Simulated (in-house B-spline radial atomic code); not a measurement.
Atomic self-consistent-field run: Cf XXXIV (Cf33+). Method: scalar-relativistic (X2C) PBE, spin-polarised, spherical fractional occupations, Fermi nucleus of rms radius 5.84348 fm. Calculated with a B-spline radial code for spherical atoms.

Command:
```bash
python run_scf.py task.json out
```
Settings (nuclear radius in fm, mass in u):
```
Z                98
configuration    [Kr] 4d10 4f14 5s2 5p3
hamiltonian      x2c
method           pbe,pbe
spin_polarised   True
nucleus          fermi
rms_radius       5.84348
atomic_mass      251.07959
speed_of_light   137.035999084
```

Output (hartree, bohr):
```
 radial grid: 59 intervals, B-splines of order 8, outer radius 4.3027 bohr

 iter        energy (Eh)    residual
    1      -32226.023912    7.51e+00
    2      -32410.142514    3.24e+00
    3      -32456.006058    9.46e-01
    4      -32460.178772    2.56e-01
    5      -32460.424463    1.25e-01
    6      -32460.505909    4.86e-03
    7      -32460.505949    9.15e-05
    8      -32460.505949    4.11e-06
    9      -32460.505949    5.26e-08

 total energy                    -32460.50595
 kinetic                           41396.3339
 electron-nucleus                 -82831.2950
 Hartree                            9482.6909
 exchange-correlation               -508.2357

 orbital      occ     eigenvalue          <r>       <r^2>       <1/r>       r_max
 1s up      1.000     -4992.7364    0.0114146 0.000190926     162.955    0.006098
 1s down    1.000     -4992.6891    0.0114146 0.000190924     162.956    0.006098
 2s up      1.000      -986.6720    0.0508741  0.00314456     39.4337     0.04345
 2s down    1.000      -986.6477    0.0508741  0.00314454     39.4331     0.04345
 2p up      3.000      -815.4846    0.0483792  0.00289103     27.0379     0.03707
 2p down    3.000      -815.4462    0.0483799   0.0028911     27.0373     0.03707
 3s up      1.000      -281.2222     0.133385   0.0205354     13.7525      0.1243
 3s down    1.000      -281.1936     0.133387   0.0205354     13.7515      0.1243
 3p up      3.000      -234.1241     0.138368   0.0223454     10.5278      0.1277
 3p down    3.000      -234.0924     0.138369   0.0223451     10.5274      0.1277
 3d up      5.000      -193.9051     0.127396    0.018964     9.39709      0.1051
 3d down    5.000      -193.8748     0.127395   0.0189634     9.39708      0.1051
 4s up      1.000      -100.0498     0.286585   0.0928491     5.80457      0.2752
 4s down    1.000       -99.9999     0.286533    0.092801     5.80464      0.2752
 4p up      3.000       -84.4310      0.30873     0.10831     4.69509      0.2949
 4p down    3.000       -84.3764     0.308548    0.108158     4.69695       0.295
 4d up      5.000       -69.1717     0.318972    0.116832     4.16808      0.2979
 4d down    5.000       -69.1092     0.318589    0.116515     4.17204      0.2979
 4f up      7.000       -54.2001     0.306029    0.108047      3.8331      0.2535
 4f down    7.000       -54.1366     0.305434    0.107556     3.83828      0.2535
 5s up      1.000       -47.4199     0.549868    0.337011     2.79385      0.5442
 5s down    1.000       -47.1279     0.549094    0.336267     2.80288      0.5428
 5p up      3.000       -41.6630     0.596264    0.397339     2.37498       0.592
```

Cost of the run: 0.42 s on 1 thread of Intel(R) Xeon(R) Platinum 8259CL CPU @ 2.50GHz, with other jobs on the host.

One-electron X2C: radii and densities carry no picture-change correction, so inner-shell <1/r> comes out high (for 1s by about 2 % at Z = 33, 5 % at 54, 10 % at 75, 30 % at 118) and <r> low.
